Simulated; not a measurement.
Values are calculated unless marked as measured or tabulated.
At13+, configuration [Xe] 4f14 5d(3/2: 3, 5/2: 1) (the NIST ground configuration). Level of theory: Dirac Kohn-Sham, PBE, spin-unpolarised, spherical densities, finite nucleus; Fermi nuclear charge, rms radius 5.5391 fm (a radial shooting solver on a logarithmic mesh with Libxc functionals).

X-ray form factor f0, the Fourier transform of the density (f0(0) = 72):

| sin(theta)/lambda (1/angstrom) | f0 (electrons) |
|---|---|
| 0.05 | 71.689 |
| 0.1 | 70.774 |
| 0.15 | 69.306 |
| 0.2 | 67.366 |
| 0.25 | 65.052 |
| 0.3 | 62.469 |
| 0.4 | 56.915 |
| 0.5 | 51.401 |
| 0.6 | 46.349 |
| 0.8 | 38.078 |
| 1 | 31.798 |
| 1.25 | 25.746 |
| 1.5 | 21.241 |
| 2 | 15.944 |

The run behind this took 0.22 s of wall time on one thread (processor not recorded).
